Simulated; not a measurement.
Reaction (substitution at a C–Ge bond): `[F][GeH2][CH2]Cl` + H₂Te → `ClC[TeH]` + `[F][GeH3]`

Isolated molecules relaxed with PBE0-D4/def2-TZVP; ΔE leaves out vibrations. CCSD(T)/CBS is the MP2 limit (def2-TZVPP, def2-QZVPP) plus CCSD(T) − MP2 in def2-TZVPP, frozen cores. Functionals use def2-TZVPP. B3LYP here is the variant with VWN-RPA as its local correlation; programs differ in this. Elements past krypton have def2 core potentials. For Ge, Te outer-core shells are correlated without core-valence functions, which leaves a few kJ/mol of doubt a bond. Scalar relativity is left out up to krypton. One conformer a species, not always the lowest.

`[F][GeH2][CH2]Cl`:

Cartesian coordinates in Å:
```
F -0.150 1.625 1.386
Ge 0.579 0.758 0.063
C -0.423 -0.913 -0.100
Cl -2.033 -0.634 -0.795
H 0.437 1.645 -1.178
H 2.036 0.502 0.480
H 0.105 -1.619 -0.741
H -0.552 -1.363 0.884
```

H₂Te:

Z-matrix (Å, degrees):
```
Te
H 1 1.656
H 1 1.656 2 90.4
```

`ClC[TeH]`:

```xyz
6

Cl    1.557   -1.416   -0.323
C     0.070   -0.466   -0.256
Te    0.418    1.299    0.929
H    -0.203   -0.183   -1.268
H    -0.704   -1.073    0.205
H    -1.138    1.840    0.714
```

`[F][GeH3]`:

Z-matrix (Å, degrees):
```
Ge
F 1 1.742
H 1 1.533 2 106.2
H 1 1.533 2 106.3 3 120.0
H 1 1.533 2 106.2 3 -120.0
```

```json
{"level": "PBE-D4", "ΔE (kJ/mol)": "28.5", "difference from CCSD(T)/CBS": "-0.4"}
{"level": "r2SCAN-D4", "ΔE (kJ/mol)": "32.5", "difference from CCSD(T)/CBS": "3.6"}
{"level": "PBE0-D4", "ΔE (kJ/mol)": "31.6", "difference from CCSD(T)/CBS": "2.7"}
{"level": "B3LYP-D4", "ΔE (kJ/mol)": "28.8", "difference from CCSD(T)/CBS": "-0.1"}
{"level": "ωB97X-V", "ΔE (kJ/mol)": "32.6", "difference from CCSD(T)/CBS": "3.7"}
{"level": "ωB97M-V", "ΔE (kJ/mol)": "33.0", "difference from CCSD(T)/CBS": "4.1"}
{"level": "B2PLYP", "ΔE (kJ/mol)": "29.8", "difference from CCSD(T)/CBS": "0.9"}
{"level": "PBE0", "ΔE (kJ/mol)": "31.8", "difference from CCSD(T)/CBS": "2.9"}
{"level": "B3LYP", "ΔE (kJ/mol)": "29.8", "difference from CCSD(T)/CBS": "0.9"}
{"level": "MP2/CBS(def2)", "ΔE (kJ/mol)": "24.4", "difference from CCSD(T)/CBS": "-4.5"}
{"level": "CCSD(T)/CBS", "ΔE (kJ/mol)": "28.9", "difference from CCSD(T)/CBS": "0"}
```

Largest T1 diagnostic among the species: 0.012.

CCSD(T)/CBS has its own doubt, a few kJ/mol and more with outer-core shells, so smaller differences from it don't rank the levels.

Wall times of runs on species here (3 to 8 atoms): PBE-D4/def2-TZVPP single point (4 runs), 0.3 to 2.3 s each on 2 to 4 threads; B3LYP-D4/def2-TZVPP single point (4 runs), 0.35 to 3.8 s each on 2 to 4 threads; r2SCAN-D4/def2-TZVPP single point (4 runs), 0.6 to 4.6 s each on 2 to 4 threads; wB97M-V/def2-TZVPP single point (4 runs), 0.95 to 10 s each on 2 to 4 threads; PBE0-D4/def2-TZVP relaxation (4 runs), 1.4 to 20 s each on 2 to 4 threads; PBE0-D4/def2-TZVP vibrational analysis (3 runs), 1.5 to 71 s each on 2 threads. The processor was Arm Neoverse V1 (where recorded). Some hosts were shared, so the times are rough. The program was a development build.
